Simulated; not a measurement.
The program was given this input:
Input:
```yaml
crystal:
  periodic: [false, false, false]
  atoms:
    - {symbol: Cl, position_ang: [-1.48182678, -0.13553318, -0.02688284]}
    - {symbol: B, position_ang: [-0.01475540, 0.71386629, 0.00326913]}
    - {symbol: Cl, position_ang: [1.48616661, -0.07442749, 0.02592133]}
basis:
  gaussian:
    orbitals: def2-SV_P_.json
magnetization: {spin_polarized: true, initial_magnetization: 1}
correlation: {method: ccsd_t, diis_vectors: 2}
```
The basis file holds def2-SV(P) in the JSON format of the Basis Set Exchange.

**Question.** What does this run give for the coupled-cluster correlation energy (without the perturbative part), SCF-reference <S^2>?

**Answer.** 
coupled-cluster correlation energy (without the perturbative part): -0.3552 Eh
SCF-reference <S^2>: 0.755
